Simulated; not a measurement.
A made-up structure of CH$_{4}$BNS, closed shell:

```
8
angstrom
B 0.7467 1.3723 -0.1075
N -0.9344 -0.6020 -0.1736
C -0.1477 0.3529 -0.1511
S -0.6159 -2.2369 0.3933
H 0.7816 2.0722 0.8642
H 1.4742 1.5457 -1.0434
H -1.8820 -0.5157 -0.5409
H 0.6459 -1.9947 0.7854
```

It is relaxed with PBE-D4/def2-SVP and then PBE0-D4/def2-TZVP. Atoms count as bonded within 1.22 times the sum of their covalent radii (H–H: 0.88 Å). The end point is not checked to be a true minimum.

(1) Does its bonding change? (Judge from chemistry; the calculation decides.)

Answers

(1) Computed: No: no bond forms or breaks.

Where it ends: The first stage lowers the energy by 0.26 eV in 10 steps. It ends as CH₄BNS ([BH2][C][NH][SH]):
```json
{"atom": "B1", "x (Å)": "0.7816", "y (Å)": "1.3955", "z (Å)": "-0.1020"}
{"atom": "N2", "x (Å)": "-0.9559", "y (Å)": "-0.6151", "z (Å)": "-0.1791"}
{"atom": "C3", "x (Å)": "-0.1784", "y (Å)": "0.3637", "z (Å)": "-0.1666"}
{"atom": "S4", "x (Å)": "-0.6198", "y (Å)": "-2.2784", "z (Å)": "0.3981"}
{"atom": "H5", "x (Å)": "0.8161", "y (Å)": "2.0881", "z (Å)": "0.8726"}
{"atom": "H6", "x (Å)": "1.5053", "y (Å)": "1.5664", "z (Å)": "-1.0388"}
{"atom": "H7", "x (Å)": "-1.9071", "y (Å)": "-0.5713", "z (Å)": "-0.5335"}
{"atom": "H8", "x (Å)": "0.6266", "y (Å)": "-1.9551", "z (Å)": "0.7759"}
```

Labels in which every atom is bracketed show which atoms are joined, not bond orders.

For scale, one of the runs: PBE0-D4/def2-TZVP relaxation, 154 basis functions, launched by `dft run in.yaml --threads 2 --pin off --events-out ev --progress --plain --max-ram 4352MiB`. The run took about 59 s on 2 CPU threads of an Intel Xeon Platinum 8259CL (shared host).
